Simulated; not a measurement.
Reactions of C3H8GaN, SMILES `C[CH]1C[NH][GaH]1`.

Computed with an electronic-structure code on PBE0-D4/def2-TZVP structures; ΔE is electronic, products minus reactants. CCSD(T)/CBS is the MP2 limit (def2-TZVPP, def2-QZVPP) plus CCSD(T) − MP2 in def2-TZVPP, frozen cores. This one scheme is used for every species, atoms too. DFT in def2-TZVPP. B3LYP here is the variant with VWN-RPA as its local correlation; programs differ in this. No spin–orbit coupling; open shells (•) take unrestricted orbitals. Spin–orbit coupling would lower the free atoms: a little for C; clearly for Ga. Bonds to Ga are less sure, by a few kJ/mol each and by 10 to 20 or more in all where they break to atoms, as the def2 sets lack core-valence functions. Scalar relativity is left out up to krypton. Each species was taken in one conformer, which may not be the lowest.

| reaction | MP2/CBS(def2) (eV) | PBE-D4 (eV) | B3LYP-D4 (eV) | PBE0-D4 (eV) | CCSD(T)/CBS(def2) (eV) |
| --- | --- | --- | --- | --- | --- |
| `C[CH]1C[NH][GaH]1` → `C/N=[C](\C)[GaH2]` | 1.11 | 0.89 | 0.74 | 0.95 | 0.97 |
| `C[CH]1C[NH][GaH]1` → `C=[C](N)[GaH][CH3]` | 0.27 | 0.17 | 0.04 | 0.22 | 0.20 |
| `C[CH]1C[NH][GaH]1` → 3 C• + Ga• + 8 H• + N• | 49.65 | 50.01 | 48.87 | 49.24 | 49.02 |
| `C[CH]1C[NH][GaH]1` → `C=CN[CH2][GaH2]` | 0.72 | 0.49 | 0.47 | 0.54 | 0.66 |

Largest T1 diagnostic: 0.015, for `C=CN[CH2][GaH2]`.

Wall times of runs on species here (13 atoms): PBE0-D4/def2-TZVPP single point (4 runs), 3 to 4.9 s each; PBE-D4/def2-TZVPP single point (4 runs), 2.5 to 7.5 s each; MP2/def2-QZVPP single point (4 runs), 6 to 8 s each; PBE0-D4/def2-TZVP relaxation (4 runs), 13 to 41 s each. They ran on one NVIDIA H100 GPU, with 2 threads of AMD EPYC 7R13. The hosts and some GPUs were shared with other jobs. The program was a development build.
